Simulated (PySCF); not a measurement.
The same groups moved round the core (trisilane methoxy+trifluoromethyl). All species are isolated molecules in the gas phase. One relaxed conformer stands for each flexible species; it need not be the lowest. Strings in code marks are SMILES.

The LUMO from two functionals at the same geometries (B3LYP-D3(BJ)/def2-SVP), both in PySCF: PBE-D3(BJ)/def2-TZVP and B3LYP-D3(BJ)/def2-TZVP. B3LYP has the VWN-RPA correlation part, as in Gaussian. 

```tsv
species	PBE-D3(BJ)/def2-TZVP (eV)
`CO[SiH2][SiH2][SiH2]C(F)(F)F`	-1.49
`O(C)[Si@@H]([SiH2][SiH3])C(F)(F)F` (C–O–Si–Si torsion -180°, O–Si–Si–Si torsion 65°)	-1.46
`[Si@H](OC)([SiH3])[SiH2]C(F)(F)F` (C–O–Si–Si torsion 63°, Si–Si–Si–C torsion -44°)	-1.89
`[Si](OC)([SiH3])(C(F)(F)F)[SiH3]` (C–O–Si–Si torsion 175°)	-1.74
```

Q: What does B3LYP-D3(BJ)/def2-TZVP give for each?

A: 
- `CO[SiH2][SiH2][SiH2]C(F)(F)F`: -0.83
- `O(C)[Si@@H]([SiH2][SiH3])C(F)(F)F` (C–O–Si–Si torsion -180°, O–Si–Si–Si torsion 65°): -0.75
- `[Si@H](OC)([SiH3])[SiH2]C(F)(F)F` (C–O–Si–Si torsion 63°, Si–Si–Si–C torsion -44°): -1.21
- `[Si](OC)([SiH3])(C(F)(F)F)[SiH3]` (C–O–Si–Si torsion 175°): -1.04
Over these rows, drawn at random from the members with no instability flagged (it was tested for open shells, ions and some series alone), PBE minus B3LYP-D3(BJ): mean -0.69 eV, from -0.71 eV to -0.66 eV.
